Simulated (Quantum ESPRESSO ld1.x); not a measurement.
Task: The aim is the actinium ion Ac+ in [Rn] 7s2. This ld1.x (Quantum ESPRESSO 7.5) run was made with `OMP_NUM_THREADS=1 ld1.x < ld1.in > ld1.out`. Can the result be used? Name any fault.

```
 &input
    zed=89.0,
    iswitch=1,
    rel=1,
    dft='PZ',
    config='[Rn] 7s2',
    verbosity='high',
    dx=0.2,
    prefix='ld1',
    max_out_wfc=37,
    file_charge='ld1.rho',
 /
```

Output (excerpt):

```
     Program LD1 v.7.5 starts

     --------------------------- All-electron run ----------------------------

     scalar relativistic calculation

     atomic number is 89.00
     dft =PZ   lsd =0 sic =0 latt =0  beta=0.20 tr2=1.0E-14
     Exchange-correlation= PZ
                           (   1   1   0   0   0   0   0)
     mesh =  87 r(mesh) = 111.20370 a.u. xmin = -8.00 dx = 0.20000
     1 Ry =  13.60569312 eV, c = 137.03599908

     n l     nl                  e(Ry)          e(Ha)          e(eV)
     1 0     1S 1( 2.00)   -7869.598643996   -3934.799321998-107071.3441513
     2 0     2S 1( 2.00)   -1453.791167016    -726.895583508 -19779.8364833
     2 1     2P 1( 6.00)   -1221.156248457    -610.578124228 -16614.6771717
     3 0     3S 1( 2.00)    -363.348119862    -181.674059931  -4943.6030157
     3 1     3P 1( 6.00)    -298.017651446    -149.008825723  -4054.7367108
     4 0     4S 1( 2.00)     -90.831259506     -45.415629753  -1235.8222428
     4 1     4P 1( 6.00)     -69.368869824     -34.684434912   -943.8115551
     3 2     3D 1(10.00)    -238.689967066    -119.344983533  -3247.5424434
     5 0     5S 1( 2.00)     -19.991508282      -9.995754141   -271.9983268
     5 1     5P 1( 6.00)     -13.470310142      -6.735155071   -183.2729061
     4 2     4D 1(10.00)     -46.871807073     -23.435903537   -637.7234232
     6 0     6S 1( 2.00)      -3.556931484      -1.778465742    -48.3945182
     5 2     5D 1(10.00)      -6.424891930      -3.212445965    -87.4151079
     4 3     4F 1(14.00)     -22.733440077     -11.366720039   -309.3042093
     6 1     6P 1( 6.00)      -2.006803192      -1.003401596    -27.3039484
     7 0     7S 1( 2.00)      -0.701882367      -0.350941184     -9.5495961

     final scf error:  4.6E-15 reached in  29 iterations

     Etot =  -51379.374361 Ry,  -25689.687180 Ha, -699052.000403 eV

     Ekin =   59507.184727 Ry,   29753.592363 Ha,  809636.494007 eV
     Encl = -129220.818491 Ry,  -64610.409246 Ha,-1758138.801493 eV
     Eh   =   19196.185707 Ry,    9598.092854 Ha,  261177.411864 eV
     Exc  =    -861.926304 Ry,    -430.963152 Ha,  -11727.104781 eV
```

Result: No (inaccurate). The line at issue: dx=0.2. The radial step is too large to integrate the orbitals; the run ends without a warning, but the energy is off by +0.9435 hartree against the default mesh. The sound input gives -25690.631 hartree.

Cost: of two timed runs behind this, the shorter took 0.59 s of wall time and the longer 0.95 s, on one thread (processor not recorded).
